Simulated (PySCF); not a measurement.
**How methods differ on the ionisation energy of At²⁺**

At²⁺ [Xe] 4f14 5d10 6s2 6p3 (4S) → At³⁺ [Xe] 4f14 5d10 6s2 6p2 (3P), as a difference of total energies. All numbers are calculated (PySCF 2.14, scalar relativity through the core potential, in def2-SVP with the def2 core potential (60 electrons) (4s4p2d, 26 functions)). Correlated levels: valence: 5s2 5p6 5d10 frozen. The calculations carry no spin-orbit coupling.

```tsv
method	ionisation energy (eV)	difference from reference (eV)
UHF	28.191	+1.611
M06-2X	28.823	+2.243
LDA	28.814	+2.234
MP2 (valence)	28.411	+1.831
SCS-MP2 (valence)	28.333	+1.753
CCSD (valence)	28.405	+1.825
CCSD(T) (valence)	28.408	+1.828
```

Reference: 26.58 ± 0.05 eV (semi-empirical (NIST evaluation); NIST Atomic Spectra Database, ionization energies).

Spin-orbit coupling is strong in these open shells (close to jj coupling). The scalar numbers leave it out and a first-order estimate fails, so it can dominate the gap to the real levels.

Errors of the correlated levels include the incompleteness of this basis and the frozen core.
